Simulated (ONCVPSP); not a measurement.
**cobalt: ONCV pseudisation with LDA (Perdew-Zunger), scalar-relativistic reference atom.**

- Element: cobalt (Co)
- Generator: ONCVPSP 4.0.1
- Type: optimised norm-conserving Vanderbilt (ONCV)
- Functional: LDA (Perdew-Zunger)
- Relativity: scalar-relativistic
- Frozen core: [Ne] 3s2
- Valence charge: 15
- Reference configuration: 3p6 3d7 4s2
- Partial waves: 4s: rc 1.85 bohr, ncon 5, nbas 8, qcut 3.5 1/bohr, 1 projector; 3p: rc 0.70 bohr, ncon 5, nbas 8, qcut 9.8 1/bohr, 2 projectors, debl 3.4 Ha; 3d: rc 0.90 bohr, ncon 4, nbas 9, qcut 20.5 1/bohr, 2 projectors, debl 1.3 Ha
- Local potential: polynomial inside 0.45 bohr (lpopt 5, dvloc0 2 Ha)
- Core correction: Teter function fitted to the true core (icmod 2), fcfact 0.45

All-electron outer shells of the reference configuration (LDA (Perdew-Zunger), scalar-relativistic, ld1.x):

```tsv
shell	level (eV)	outermost node (bohr)	outermost maximum (bohr)
3s	-101.87	0.31	0.67
3p	-65.51	0.28	0.68
3d	-8.46	–	0.66
4s	-5.68	0.96	2.29
```

What the tests gave:

```
Cutoffs needed             : 132 Ha and 238 Ha (the cutoffs (Ha) at which the residual kinetic energy of the hardest occupied pseudo-wave falls to 1 and 0.1 mHa per electron)
Ghost test                 : ghosts flagged at negative energy: s at -665.1 eV, s at -9.3 eV; no localised positive-energy state flagged; a true bound ghost makes a file unfit for plane-wave use
Configuration tests        : 3 of 4 tests not solved or not reliable
rms error of d²Exc/dni dnj : 4.77 mHa without and 2.50 mHa with the model core
```

Generation and tests took about 3.2 s on one core of a shared server CPU.
